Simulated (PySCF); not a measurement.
Ranking problems on computed properties.

Species are written as SMILES; each is one conformer at its optimised geometry, gas phase, non-relativistic unless stated. Electronic properties by PySCF.

The conformers computed, where there is a choice (atom-mapped SMILES and torsion angles):
- `[CH3:1][Si+:2]([CH3:3])[CH2:4][C:5]([F:6])([F:7])[C:8]([F:9])([F:10])[F:11]`: C1–Si2–C4–C5 109°, Si2–C4–C5–F6 -175°, C4–C5–C8–F9 -46°
- `[N:1]#[C:2][c:3]1[cH:4][cH:5][cH:6][c:7]([O:8][SiH3:9])[cH:10]1`: C6–C7–O8–Si9 178°
- `[CH3:1][O:2][C@@H:3]1[CH2:4][Si@@H:5]([C:6]([NH2:7])=[O:8])[O:9]1`: C1–O2–C3–C4 175°, C4–Si5–C6–N7 74°, H–N7–C6–Si5 7°, H–N7–C6–Si5 176°
- `[CH3:1][O:2][Si@H:3]([NH:4][SiH3:5])[CH:6]1[CH2:7][CH2:8][CH2:9]1`: C1–O2–Si3–N4 62°, O2–Si3–N4–Si5 -167°, O2–Si3–C6–C7 -154°
- `[CH2:1]=[CH:2][CH2:3][Si@H:4]([Cl:5])[C:6]1=[C:7]([Cl:8])[CH2:9][CH2:10]1`: C1–C2–C3–Si4 -107°, C2–C3–Si4–Cl5 60°, C3–Si4–C6–C7 -37°
- `[H]/[N:8]=[CH:7]\[C:2](=[CH2:1])[C:3]#[C:4][SiH2:5][CH3:6]`: C1–C2–C7–N8 180°
- `[CH3:1][O:2][C:3]1=[C:4]([CH:5]=[O:6])[O:7][C:8]1([F:9])[F:10]`: C1–O2–C3–C4 180°, C3–C4–C5–O6 180°
- `[O:1]=[CH:2][C:3]1=[CH:4][CH:5]=[CH:6][CH:7][C@@H:8]1[F:9]`: O1–C2–C3–C4 -1°
- `[CH3:1][Si:2]([CH3:3])([CH3:4])[PH:5][CH2:6][C:7]([F:8])([F:9])[F:10]`: C1–Si2–P5–C6 -25°, Si2–P5–C6–C7 -83°, P5–C6–C7–F8 -165°

(1) Rank by HOMO energy, highest first (PBE0/pcSseg-1 at GFN2-xTB geometries).
A. `N#CC1=CC(O[SiH3])=CC=C1`
B. `C1CC([Si@H](OC)N[SiH3])C1`
C. `C[Si+](C)CC(F)(F)C(F)(F)F`
D. `O=C([Si@@H]1C[C@H](O1)OC)N`

(2) Give the two extremes of that set in hartree.

(3) Rank by smallest rotational constant, lowest first (GFN2-xTB).
A. `O=CC1=CC=C[CH][C@@H]1F` [radical]
B. `[H]/N=C\C(=C)C#C[SiH2]C`
C. `COC1=C(C=O)OC1(F)F`
D. `N#CC1=CC(O[SiH3])=CC=C1`
E. `[CH2]O` [radical]
F. `C=CC[Si@H](Cl)C1=C(Cl)CC1`

(4) Rank by dipole moment, highest first (PBE0/pcSseg-1 at GFN2-xTB geometries).
A. `C1[C@H](O[Si@@H]1C(=O)N)OC`
B. `CO[Si@H](N[SiH3])C1CCC1`
C. `c1c(cccc1O[SiH3])C#N`
D. `C[Si](C)(C)PCC(F)(F)F`
E. `COC1=C(C=O)OC1(F)F`

(5) By how much do the two ends of that ranking differ?

(6) Rank by HOMO–LUMO gap, highest first (PBE0/pcSseg-1 at GFN2-xTB geometries).
A. `C[Si+](C)CC(F)(F)C(F)(F)F`
B. `c1ccc(O[SiH3])cc1C#N`
C. `[H]/N=C\C(=C)C#C[SiH2]C`
D. `CO[Si@H](N[SiH3])C1CCC1`

Answers

(1) D (-7.06 eV), B (-7.21 eV), A (-7.34 eV), C (-14.48 eV).

(2) `C[Si+](C)CC(F)(F)C(F)(F)F`: -0.532 Eh; `CO[C@@H]1C[Si@@H](C(N)=O)O1`: -0.260 Eh.

(3) F (0.452 GHz), D (0.535 GHz), B (0.629 GHz), C (0.770 GHz), A (0.977 GHz), E (26.128 GHz).

(4) E (5.85 D), C (4.12 D), A (3.71 D), D (2.76 D), B (1.37 D).

(5) By 4.48 D, between `COC1=C(C=O)OC1(F)F` and `CO[Si@H](N[SiH3])C1CCC1`.

(6) D (7.68 eV), A (6.73 eV), B (5.73 eV), C (5.58 eV).

Run times: 10 timed runs behind this (inputs of 5 to 24 atoms) needed 12 s to 3 min of wall time each (median 78 s), on one thread of various Arm Neoverse and Intel Xeon processors (where recorded). Some hosts were shared with other jobs, which can slow a run.
